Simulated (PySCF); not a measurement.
C₄H₁₁Ge, charge +1, singlet, at a GFN2-xTB geometry (a state made from the parent by changing its charge); PBE/3-21G (PySCF).

Here is a job for PySCF.
```python
from pyscf import gto, scf, dft

mol = gto.M(
    atom='''
C    -2.333410   -0.639397    1.511714
C    -1.166214   -0.701153    0.530923
C    -1.612457   -0.361307   -0.887050
C    -0.078793    0.294964    0.966324
Ge    1.289394    0.341241   -0.484421
H    -3.096753   -1.354957    1.218446
H    -2.779087    0.351854    1.520586
H    -2.009480   -0.885513    2.518928
H    -0.752249   -1.717074    0.543691
H    -2.025386    0.645910   -0.937164
H    -0.743143   -0.413225   -1.576979
H    -2.360734   -1.062477   -1.248424
H     0.388164    0.003326    1.912076
H    -0.488416    1.306633    1.073966
H     1.675565    1.552495   -1.345485
H     2.076160   -0.905324   -0.909644
''',
    basis='3-21g',
    charge=1,
    spin=0,
    verbose=5,
)

mf = dft.RKS(mol)
mf.xc = 'pbe'
mf.kernel()
mf.analyze()
```

### Question
What does PySCF print? Leave out banner, timings and long lists.

### Answer

```
PySCF version 2.14.0

[INPUT] verbose = 5
[INPUT] max_memory = 4000
[INPUT] num. atoms = 16
[INPUT] num. electrons = 66
[INPUT] charge = 1
[INPUT] spin (= nelec alpha-beta = 2S) = 0
[INPUT] symmetry False subgroup None
[INPUT] Mole.unit = angstrom
[INPUT] Symbol           X                Y                Z      unit          X                Y                Z       unit  Magmom
[...]
[INPUT] ---------------- BASIS SET ----------------
[INPUT] l, kappa, [nprim/nctr], expnt,             c_1 c_2 ...
[INPUT] H
[...]
                                0.824547          0.904691
[...]
[INPUT] Ge
[...]
                                767.72417         0.373167
                                168.18881         0.684787
[...]
                                48.95543          0.0912
                                15.1837           0.963449
[...]
                                5.441437          0.293883
                                1.742603          0.889199
[...]
                                0.263093          1.19067
[...]
                                48.95543          0.57538
                                15.1837           0.445995
[...]
                                5.441437          0.473245
                                1.742603          0.603278
[...]
                                0.263093          0.98749
[...]
                                6.223814          0.511492
                                1.588737          0.58577
[INPUT] C
[...]
                                25.9109           0.358794
                                5.53335           0.700713
[...]
                                0.770545          1.21584
[...]
                                0.770545          0.860619
[...]
nuclear repulsion = 347.74998883542
number of shells = 52
number of NR pGTOs = 147
number of NR cGTOs = 80
basis = 3-21g
ecp = {}

******** <class 'pyscf.dft.rks.RKS'> ********
method = RKS
initial guess = minao
damping factor = 0
level_shift factor = 0
DIIS = <class 'pyscf.scf.diis.CDIIS'>
diis_start_cycle = 1
diis_space = 8
diis_damp = 0
SCF conv_tol = 1e-09
SCF conv_tol_grad = None
SCF max_cycles = 50
direct_scf = True
direct_scf_tol = 1e-13
XC library pyscf.dft.libxc version 7.1.2
    S. Lehtola, C. Steigemann, M. J. T. Oliveira, and M. A. L. Marques,  SoftwareX 7, 1–5 (2018)
XC functionals = pbe
    J. P. Perdew, K. Burke, and M. Ernzerhof,  Phys. Rev. Lett. 77, 3865 (1996)
    J. P. Perdew, K. Burke, and M. Ernzerhof,  Phys. Rev. Lett. 78, 1396 (1997)
    J. P. Perdew, K. Burke, and M. Ernzerhof,  Phys. Rev. Lett. 77, 3865 (1996)
    J. P. Perdew, K. Burke, and M. Ernzerhof,  Phys. Rev. Lett. 78, 1396 (1997)
radial grids:
    Treutler-Ahlrichs [JCP 102, 346 (1995); DOI:10.1063/1.469408] (M4) radial grids

becke partition: Becke, JCP 88, 2547 (1988); DOI:10.1063/1.454033
pruning grids: <function nwchem_prune>
grids dens level: 3
symmetrized grids: False
atomic radii adjust function: <function treutler_atomic_radii_adjust>
small_rho_cutoff = 0
Set gradient conv threshold to 3.16228e-05
Initial guess from minao.
atom C rad-grids = 75, ang-grids = [ 50  50  50  50  50  50  50  50  50  50  50  50  50  50  50  50  50  50
  50  50  50  50  86  86  86  86  86  86  86  86  86  86 266 266 266 266
 266 266 302 302 302 302 302 302 302 302 302 302 302 302 302 302 302 302
 302 302 302 302 266 266 266 266 266 266 266 266 266 266 266 266 266 266
 266 266 266]
atom Ge rad-grids = 90, ang-grids = [ 50  50  50  50  50  50  50  50  50  50  50  50  50  50  50  50  50  50
  50  50  50  50  50  50  50  50  50  50  86  86  86  86  86  86  86  86
  86  86  86  86  86  86  86  86 350 350 350 350 350 350 350 350 350 350
 350 434 434 434 434 434 434 434 434 434 434 434 434 434 434 434 434 434
 434 434 434 434 350 350 350 350 350 350 350 350 350 350 350 350 350 350]
atom H rad-grids = 50, ang-grids = [ 50  50  50  50  50  50  50  50  50  50  50  50  50  50  50  86  86  86
  86 266 266 266 266 266 302 302 302 302 302 302 302 302 302 302 302 302
 302 266 266 266 266 266 266 266 266 266 266 266 266 266]
tot_boxes 3570, boxes in each direction [15 12 13]
Padding 0 grids
tot grids = 185000
nelec by numeric integration = 66.83791679683964
E1 = -3778.706447964574  E2 = 1208.2643504923071  Ecoul = 1312.02853704657  Exc = -103.7641865542627
init E= -2222.69210863685
cond(S) = 424.53413052676154
[...]
  mo_energy =
[-3.94608784e+02 -4.90198548e+01 -4.35337312e+01 -4.35329424e+01
 -4.35325002e+01 -9.94644159e+00 -9.94127411e+00 -9.93688981e+00
 -9.93606789e+00 -5.97660561e+00 -4.16839710e+00 -4.16759499e+00
 -4.16444380e+00 -1.04312130e+00 -1.04169804e+00 -1.03494120e+00
 -1.03318047e+00 -1.03042197e+00 -8.54976115e-01 -7.35790714e-01
 -7.28608999e-01 -6.17050126e-01 -5.49166167e-01 -5.25075176e-01
 -5.01339510e-01 -4.77901996e-01 -4.53261949e-01 -4.45668756e-01
 -4.17328707e-01 -4.02584392e-01 -3.90962659e-01 -3.68132798e-01
 -3.61640150e-01 -1.73586408e-01 -7.97989166e-02  2.53858567e-03
  1.05471734e-02  3.51008031e-02  4.09153070e-02  6.82230215e-02
  7.15540273e-02  7.91316138e-02  8.49371960e-02  1.02178623e-01
  1.13647999e-01  1.21631364e-01  1.28388557e-01  1.30672381e-01
  1.50524160e-01  2.02111575e-01  2.15929039e-01  2.51862216e-01
  3.18812173e-01  5.25907180e-01  5.52920920e-01  5.77886990e-01
  6.01504916e-01  6.04438241e-01  6.66761464e-01  6.78957686e-01
  7.17086980e-01  7.80583712e-01  8.24276010e-01  8.27935082e-01
  8.78340477e-01  9.16192200e-01  9.33864351e-01  9.40445966e-01
  9.58837685e-01  9.64549637e-01  9.71516444e-01  9.89299347e-01
  1.02369563e+00  1.04745057e+00  1.07168920e+00  1.11639473e+00
  1.43801794e+00  1.80743141e+00  1.82195564e+00  2.14081491e+00]
nelec by numeric integration = 66.0000176921636
E1 = -3772.7410070669166  E2 = 1200.7833868574783  Ecoul = 1304.8940713115326  Exc = -104.11068445405441
cycle= 1 E= -2224.20763137402  delta_E= -1.52  |g|= 0.486  |ddm|= 3.41
[...]
  mo_energy =
[-3.94828279e+02 -4.92706230e+01 -4.37831515e+01 -4.37808089e+01
[...]
converged SCF energy = -2224.28358009241
Total Energy =                       -2224.283580092413104
[...]
0 C 1s          -0.00288   0.00767  -0.00620   0.01256  -0.00394
0 C 2s           0.09260  -0.06884   0.03662  -0.07692   0.03636
0 C 3s          -0.10797   0.45685  -0.34577   0.71083  -0.28619
0 C 2px         -0.02766   0.02967   0.00193  -0.01092   0.03692
0 C 2py         -0.06570  -0.00952   0.00126   0.00072  -0.00184
0 C 2pz          0.04841  -0.02342  -0.00078   0.01006  -0.02993
0 C 3px          0.09730  -0.02280  -0.11188   0.02690  -0.00081
0 C 3py         -0.15237  -0.10276  -0.06576   0.04714   0.03844
0 C 3pz         -0.05243   0.02807  -0.05804  -0.11641  -0.00931
1 C 1s           0.00139   0.00686  -0.00133   0.00099   0.01628
1 C 2s          -0.07103  -0.02272   0.00589  -0.00420  -0.10044
1 C 3s          -0.05008   0.38710  -0.07448   0.05761   0.88541
1 C 2px         -0.03297  -0.01555   0.05678  -0.02623   0.01362
1 C 2py          0.08586   0.05419   0.02049  -0.01083  -0.02425
1 C 2pz          0.01151   0.00188   0.02598   0.06506  -0.00053
1 C 3px         -0.08476  -0.04809   0.02646   0.00382  -0.03023
1 C 3py          0.49077   0.13285  -0.01212  -0.00565   0.03949
1 C 3pz         -0.16034  -0.00821  -0.01740  -0.00250   0.01037
2 C 1s          -0.00123   0.00790  -0.00868  -0.01129  -0.00271
2 C 2s           0.02543  -0.06546   0.05268   0.06981   0.02888
2 C 3s          -0.10631   0.46383  -0.48443  -0.63908  -0.21683
2 C 2px         -0.02024   0.01018   0.00696   0.00661   0.01294
2 C 2py         -0.07161  -0.01697  -0.00178  -0.00397  -0.00903
2 C 2pz          0.00741   0.03123   0.00305   0.01637   0.04359
2 C 3px          0.08757   0.00972  -0.09703   0.06175  -0.01458
2 C 3py         -0.11136  -0.08008  -0.04741   0.00134   0.02763
2 C 3pz          0.02432  -0.04136  -0.03286  -0.09916   0.01681
3 C 1s          -0.00127   0.00923   0.01349  -0.00124  -0.00251
3 C 2s           0.02069  -0.06568  -0.08316   0.00855   0.03178
3 C 3s          -0.10557   0.54747   0.74407  -0.08039  -0.18515
3 C 2px          0.04366  -0.01299   0.01024  -0.00236  -0.02586
3 C 2py         -0.06384  -0.02679   0.01493  -0.00379  -0.02818
3 C 2pz          0.03591  -0.00868   0.01133   0.00056  -0.01818
3 C 3px         -0.01619   0.04644  -0.12731   0.03046  -0.04309
3 C 3py         -0.22294  -0.07235  -0.01105   0.01965   0.01657
3 C 3pz          0.03257   0.01438  -0.05010  -0.11849   0.00314
4 Ge 1s          0.00003   0.00017   0.00026   0.00004  -0.00016
4 Ge 2s         -0.00016  -0.00044  -0.00060  -0.00006   0.00037
4 Ge 3s          0.00024   0.00107   0.00101  -0.00002  -0.00047
4 Ge 4s         -0.01143   0.00857   0.01323   0.00250  -0.00262
4 Ge 5s          0.05965   0.00889   0.00610   0.00128  -0.00905
4 Ge 2px         0.00001   0.00035   0.00056   0.00015  -0.00037
4 Ge 2py        -0.00007   0.00008  -0.00003   0.00005  -0.00003
4 Ge 2pz         0.00016  -0.00046  -0.00060  -0.00004   0.00031
4 Ge 3px        -0.00004  -0.00029  -0.00018  -0.00015   0.00021
4 Ge 3py         0.00019  -0.00017   0.00014  -0.00014  -0.00009
4 Ge 3pz        -0.00013   0.00041   0.00043   0.00005  -0.00015
4 Ge 4px         0.00570  -0.01986  -0.02293  -0.00102   0.00479
4 Ge 4py        -0.02915   0.00040  -0.00298  -0.00077   0.00181
4 Ge 4pz         0.00095   0.02417   0.02017  -0.00085  -0.00319
4 Ge 5px        -0.03071  -0.03593  -0.03866  -0.01189   0.01513
4 Ge 5py         0.06623   0.00429   0.00945   0.00130   0.00708
4 Ge 5pz        -0.02761   0.02841   0.04573   0.00548  -0.01590
4 Ge 3dxy       -0.00270  -0.00066  -0.00039  -0.00074   0.00068
4 Ge 3dyz        0.00255   0.00111   0.00067  -0.00038  -0.00192
4 Ge 3dz^2      -0.00133  -0.00467  -0.00124   0.00143   0.00029
4 Ge 3dxz       -0.00477   0.01030   0.01172   0.00136  -0.00604
4 Ge 3dx2-y2     0.00293  -0.00374  -0.00647  -0.00110   0.00411
5 H 1s          -0.07251   0.04512  -0.01221   0.03784  -0.00615
5 H 2s           0.21104  -0.02486  -0.01415   0.03164  -0.04244
6 H 1s          -0.00778   0.04523  -0.02068   0.03848  -0.00328
6 H 2s          -0.04517  -0.05853  -0.01082   0.03757  -0.04392
7 H 1s          -0.07704   0.04512  -0.02395   0.03257  -0.00655
7 H 2s           0.20287  -0.03558  -0.01488   0.03492  -0.03802
8 H 1s           0.06556   0.05236  -0.00580   0.00150   0.02407
8 H 2s          -0.40396  -0.15064   0.00966   0.00943   0.09965
9 H 1s           0.02913   0.04399  -0.02559  -0.03253  -0.00040
9 H 2s          -0.16133  -0.05761  -0.02840  -0.03693  -0.03791
10 H 1s          0.00289   0.04345  -0.03145  -0.02688  -0.00182
10 H 2s         -0.06689  -0.02304   0.01777  -0.02596  -0.05064
11 H 1s         -0.05879   0.04202  -0.02088  -0.03412  -0.00227
11 H 2s          0.17742  -0.01817  -0.02276  -0.03002  -0.03707
12 H 1s         -0.06310   0.04233   0.03419  -0.00910  -0.00188
12 H 2s          0.22967   0.00189   0.03263   0.00326  -0.03547
13 H 1s          0.04040   0.04589   0.03608  -0.00357   0.00078
13 H 2s         -0.25077  -0.04888   0.04579  -0.01539  -0.03838
14 H 1s          0.02254   0.00194   0.00268  -0.00041  -0.00054
14 H 2s         -0.23253   0.00571   0.02142  -0.00224  -0.01251
15 H 1s         -0.01167   0.00293   0.00064  -0.00068   0.00000
15 H 2s          0.13961   0.03719   0.02809   0.00878  -0.00030
 ** Mulliken pop on meta-lowdin orthogonal AOs  **
 ** Mulliken pop  **
 ** Mulliken atomic charges  **
charge of    0C =     -0.30313
charge of    1C =     -0.05402
charge of    2C =     -0.27616
charge of    3C =     -0.33386
charge of    4Ge =      0.78997
charge of    5H =      0.13099
charge of    6H =      0.11566
charge of    7H =      0.12360
charge of    8H =      0.11475
charge of    9H =      0.12590
charge of   10H =      0.08217
charge of   11H =      0.14701
charge of   12H =      0.15495
charge of   13H =      0.14386
charge of   14H =      0.02099
charge of   15H =      0.01732

WARN: System has nonzero charge 1; the dipole moment is origin-dependent.
Location of origin: [0. 0. 0.]

Dipole moment(X, Y, Z, Debye):  1.98725,  0.64643, -0.49158
```
